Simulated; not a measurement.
Es26+, 73 electrons, occupied as [Xe] 4f14 5d5.

Calculated with a radial shooting solver on a logarithmic mesh with Libxc functionals: Dirac Kohn-Sham, PBE, spin-unpolarised, spherical densities, finite nucleus; open shells fill j = l - 1/2 first; Fermi nuclear charge, rms radius 5.85 fm (estimated from 0.836 A^(1/3) + 0.57 fm).

Energy parts (eV):
total: -917275.15
kinetic: 1174239.54
electron-nucleus: -2363937.77
Hartree: 286629.47
exchange-correlation: -14206.39

Orbitals (lengths in bohr, moments of r in powers of bohr; <r^-3> diverges for s and p1/2):
orbital,occ.,eigenvalue (eV),<r^-3>,<r>,<1/r>,<r^2>
1s1/2,2,-139274.0,-,0.01220,140.5,0.0002116
2s1/2,2,-27319.56,-,0.05032,36.18,0.003075
2p1/2,2,-26472.80,-,0.04025,36.24,0.002077
2p3/2,4,-20923.65,46290,0.05148,24.82,0.003233
3s1/2,2,-7557.404,-,0.1314,13.05,0.01994
3p1/2,2,-7162.263,-,0.1228,12.98,0.01774
3p3/2,4,-5857.414,11880,0.1428,9.949,0.02375
3d3/2,4,-5234.198,2131,0.1226,9.852,0.01764
3d5/2,6,-4981.368,1565,0.1284,9.291,0.01922
4s1/2,2,-2488.091,-,0.2829,5.624,0.09048
4p1/2,2,-2304.106,-,0.2797,5.522,0.08918
4p3/2,4,-1947.929,3306,0.3174,4.485,0.1144
4d3/2,4,-1656.752,567.5,0.3107,4.317,0.1111
4d5/2,6,-1592.695,405.0,0.3214,4.120,0.1186
4f5/2,6,-1210.213,105.5,0.3028,3.891,0.1062
4f7/2,8,-1192.277,97.82,0.3078,3.817,0.1096
5s1/2,2,-1043.778,-,0.5573,2.655,0.3464
5p1/2,2,-965.1839,-,0.5690,2.564,0.3623
5p3/2,4,-861.1637,990.1,0.6312,2.199,0.4451
5d3/2,4,-740.4406,160.0,0.6610,2.049,0.4912
5d5/2,1,-722.4878,115.0,0.6778,1.983,0.5162

The highest occupied level is 5d5/2 at -722.49 eV. For comparison, the ionisation energy in NIST's Atomic Spectra Database is 738 eV (theoretical). In exact Kohn-Sham theory the highest level is minus the ionisation energy, but local and semilocal functionals leave it too shallow, through self-interaction and a potential that decays too fast; potentials with the right tail come closer.

Beside tabulated values, note that spin-unpolarised runs miss the spin-polarisation part of the exchange energy of open shells.

The calculation behind this took 0.16 s of wall time on one thread (processor not recorded).
